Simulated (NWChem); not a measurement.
```tsv
	SMILES	formula	geometry optimised at
A	B	BH3	PBE-D3(BJ)/def2-SVP
B	[F][Ge][Br]	GeBrF, singlet	PBE-D3(BJ)/def2-SVP
C	[O]=[Mo]([F])([F])([F])[Cl]	MoOClF3	PBE0/def2-SVP
D	C1([SiH2][C@H](C=1)F)F	C3H4F2Si	PBE0/def2-SVP
```

### Question
Rank by dipole moment, lowest first, as NWChem gives it at PBE/def2-SVP; def2 core potentials past Kr. Flexible species stand in one conformer each, which need not be the lowest.

### Answer
A (0.00 D), C (0.42 D), D (1.13 D), B (1.96 D)
